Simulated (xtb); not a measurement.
xtb input (GFN-FF):

```bash
xtb mol.xyz --gfnff --opt tight --chrg 1 --uhf 0
```
mol.xyz:
```
2

Sn    -0.00000000    -0.00000000    -0.28788838
F      0.00000000     0.00000000     1.59937991
```

End of the output:

```
         :::::::::::::::::::::::::::::::::::::::::::::::::::::
         ::                     SUMMARY                     ::
         :::::::::::::::::::::::::::::::::::::::::::::::::::::
         :: total energy               1.337513899275 Eh    ::
         :: gradient norm              0.000166839973 Eh/a0 ::
         ::.................................................::
         :: bond energy               -0.073347714870 Eh    ::
         :: angle energy               0.000000000000 Eh    ::
         :: torsion energy             0.000000000000 Eh    ::
         :: repulsion energy           0.006782212768 Eh    ::
         :: electrostat energy         1.404317525696 Eh    ::
         :: dispersion energy         -0.000238124319 Eh    ::
         :: HB energy                  0.000000000000 Eh    ::
         :: XB energy                  0.000000000000 Eh    ::
         :: bonded atm energy          0.000000000000 Eh    ::
         :: external energy            0.000000000000 Eh    ::
         :: add. restraining           0.000000000000 Eh    ::
         :: total charge               1.000000000000 e     ::
         :::::::::::::::::::::::::::::::::::::::::::::::::::::

           -------------------------------------------------
          |                Property Printout                |
           -------------------------------------------------

molecular dipole:
                 x           y           z       tot (Debye)
 q only:        0.000       0.000      -0.403       1.024
           -------------------------------------------------
          |                Geometry Summary                 |
           -------------------------------------------------

      molecular mass/u    :      137.7085158
   center of mass at/Å    :        0.0000000       0.0000000      -0.0402428
  moments of inertia/u·Å² :        0.0000000E+00   0.6052539E+02   0.6052539E+02
rotational constants/cm⁻¹ :             Infinity   0.2785216E+00   0.2785216E+00

optimized geometry written to: xtbopt.xyz

           -------------------------------------------------
          | TOTAL ENERGY                1.337513899275 Eh   |
          | GRADIENT NORM               0.000166839973 Eh/α |
           -------------------------------------------------
########################################################################
[WARNING] Runtime exception occurred
-1- gfnff_setup: Could not read topology file.
########################################################################

------------------------------------------------------------------------
------------------------------------------------------------------------
 total:
 SCF:
 ANC optimizer:
```
